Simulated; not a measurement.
Consider the ligand exchange at the Si–Br bond: `[SiH3][SiH2]Br` + `O=CO` → `O=CO[SiH2][SiH3]` + HBr.

Computed with an electronic-structure code on PBE0-D4/def2-TZVP structures; ΔE is electronic, products minus reactants. CBS: MP2 limit from def2 TZ/QZ plus the TZ coupled-cluster correction, frozen cores. This one scheme is used for every species. DFT in def2-TZVPP. B3LYP here is the variant with VWN-RPA as its local correlation; programs differ in this. For Br outer-core shells are correlated without core-valence functions, which leaves a few kJ/mol of doubt a bond. Scalar relativity is left out up to krypton. One conformer a species, not always the lowest.

| level | ΔE (kcal/mol) |
| --- | --- |
| BHLYP-D4 | 3.3 |
| ωB97M-V | 3.7 |
| BLYP | 4.4 |
| PBE0 | 6.5 |
| B3LYP | 4.3 |
| MP2/def2-SVP | 3.7 |
| MP2/def2-TZVPP | 3.7 |
| HF/def2-QZVPP | 3.8 |

Task: What does CCSD(T)/CBS give? (Best estimate.)

Result: The calculation gave: +3.7 kcal/mol. The listed levels differ from it by -0.4, 0.0, 0.7, 2.8, 0.6, 0.0, 0.0, 0.1 kcal/mol.

Largest T1 diagnostic among the species: 0.016.

The D4 term adds −1.2 kcal/mol with B3LYP and −0.7 kcal/mol with PBE0; it sums over pairs of atoms, weighted by their polarisabilities, and B3LYP, whose exchange is more repulsive, gets the larger term. Leaving LDA and LC-ωPBE aside and taking each functional with its dispersion term where it has one, the values, not all of them listed here, spread over 3.7 kcal/mol, from CAM-B3LYP-D4 to HSE06-D4. LDA lies −2.5 kcal/mol from PBE without D4. At CCSD(T), def2-SVP lies −1.2 kcal/mol from the extrapolated value and def2-TZVPP −1.0 kcal/mol.

CCSD(T)/CBS has its own doubt, a few kJ/mol and more with outer-core shells, so smaller differences from it don't rank the levels.

Wall times of runs on species here (2 to 11 atoms): LC-wPBE/def2-TZVPP single point (3 runs), 0.55 to 2.8 s each on 2 to 4 threads; CCSD(T)/def2-SVP single point (4 runs), 0.45 to 5 s each on 2 to 4 threads; PBE0-D4/def2-TZVP relaxation (4 runs), 2.5 to 33 s each on 2 to 4 threads; CCSD(T)/def2-QZVPP single point (2 runs), 6.5 s to 8 min each on 2 threads. They ran on various AMD EPYC and Arm Neoverse processors (where recorded). Some hosts were shared, so the times are rough. The program was a development build.
